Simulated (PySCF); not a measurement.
Match the calculated data to a structure.

All candidates are C4H12Si.

| technique | computed result |
| --- | --- |
| Polarisability | 78.6 au [CAM-B3LYP/def2-SVPD] |
| UV, strongest line | among the 10 lowest singlet transitions: S9 at 9.10 eV (136 nm, f = 0.391) [TDDFT CAM-B3LYP/def2-SVPD] |
| 1H NMR | chemical shifts (computed TMS as zero) by class: 4.00 (2 H), 1.10 (6 H), 0.74 (4 H) ppm [GIAO PBE/pcSseg-2] |
| Dipole | 0.87 D [CAM-B3LYP/def2-SVPD] |
| UV, first state | lowest singlet excitation: 7.72 eV (161 nm, f = 0.010) [TDDFT CAM-B3LYP/def2-SVPD] |
| 13C NMR | chemical shifts (computed TMS as zero) by class: 11.3 (2 C), 8.3 (2 C) ppm [GIAO PBE/pcSseg-2] |
| Rotational structure | rotational constants A, B, C: 13.297, 1.500, 1.417 GHz [PBE0-D3(BJ)/def2-SVP] |
| Triplet | lowest triplet excitation (Tamm–Dancoff): 7.53 eV [TDA CAM-B3LYP/def2-SVPD] |
| XPS | Si2p3/2 106.0, C1s 290.0 (×2), C1s 290.6 (×2), Si1s 1845.8 eV [ΔSCF SCAN, pcX-2 on the ionised atom, pcseg-1 elsewhere, spin-free X2C, 2p3/2 from a spin–orbit splitting computed afterwards within the 2p shell] |
| Valence photoelectron | vertical ionisation energy: 10.16 eV [ΔSCF CAM-B3LYP/def2-SVPD] |

Gas-phase values; electronic properties from PySCF, density fitting. Levels stand in brackets. The structure is a single PBE0-D3(BJ)/def2-SVP conformer in the gas phase; no vibrational or solvent corrections. NMR classes are plain means over equivalent atoms (diastereotopic ones count apart unless rotation or inversion swaps them), as if these changed places fast.

Problem. Which candidate is it?
A. `[H][Si]([H])([H])C(C)(C)C`
B. `CCC[SiH2]C`
C. `CC[SiH2]CC`

Solution. C. It is `CC[SiH2]CC`. Numbering: `[CH3:1][CH2:2][SiH2:3][CH2:4][CH3:5]`. Its formula, C4H12Si, gives 0 degrees of unsaturation, so no ring and no π bond. 4 carbons fall into 2 classes; from least to most shielded: methyl carbon [C1/C5] (11.3 ppm, 2 C), sp3 carbon bound to silicon [C2/C4] (8.3 ppm, 2 C). Hydrogen classes from least to most shielded: 2 H on an SiH2 silicon, Si3 (4.00 ppm), 6 H on 2 methyl carbons, C1/C5 (1.10 ppm), 4 H on 2 like atoms (sp3 carbon bound to silicon), C2/C4 (0.74 ppm). The core levels belong to: Si2p3/2 106.0 eV, SiH2 silicon [Si3]; C1s 290.0 eV, sp3 carbon bound to silicon [C2/C4]; C1s 290.6 eV, methyl carbon [C1/C5]; Si1s 1845.8 eV, SiH2 silicon [Si3]. The first electron is taken from the HOMO, whose largest Löwdin shares are 0.20 on each of 2 atoms of one kind (sp3 carbon bound to silicon) and 0.20 on the SiH2 silicon. The optimised geometry has point group C2v and is an asymmetric top.

The others, at the same levels:
- `CCC[SiH2]C` fails: it has 4 carbon classes against 2; its computed 13C shifts are 24.5 (1 C), 21.5 (1 C), 19.4 (1 C), -8.7 (1 C) ppm, core binding energies are Si2p3/2 106.2, C1s 289.9, C1s 290.1, C1s 290.5, C1s 290.6, Si1s 1845.9 eV and 1H shifts are 4.25 (2 H), 1.44 (2 H), 1.03 (3 H), 0.72 (2 H), 0.13 (3 H) ppm.
- `[H][Si]([H])([H])C(C)(C)C` fails: its computed core binding energies are Si2p3/2 106.3, C1s 290.2, C1s 290.5 (×3), Si1s 1846.1 eV, rotational constant A is 4.321 GHz (against 13.297 GHz) and smallest rotational constant is 2.819 GHz (against 1.417 GHz).

Each candidate is one conformer, not necessarily the lowest. Dipoles, sizes and rotational constants follow the conformer. The torsions of the flexible species, by atom-mapped SMILES:
- `[CH3:1][CH2:2][SiH2:3][CH2:4][CH3:5]`: C1–C2–Si3–C4 180°, C2–Si3–C4–C5 180°
- `[CH3:1][CH2:2][CH2:3][SiH2:4][CH3:5]`: C1–C2–C3–Si4 179°, C2–C3–Si4–C5 -61°

Timing: 8 timed runs behind this (inputs of 17 atoms) needed 30 s to 1.8 min of wall time each (median 46 s), on one thread of Arm Neoverse V1 (where recorded). Of these: PBE0-D3(BJ)/def2-SVP geometry optimisation (2 runs), 32 to 37 s each; PBE/pcSseg-2 NMR shielding (2 runs), 77 to 80 s each; TDDFT CAM-B3LYP/def2-SVPD, 1.8 min. This isn't a like-for-like benchmark. Some hosts were shared with other jobs, which can slow a run.
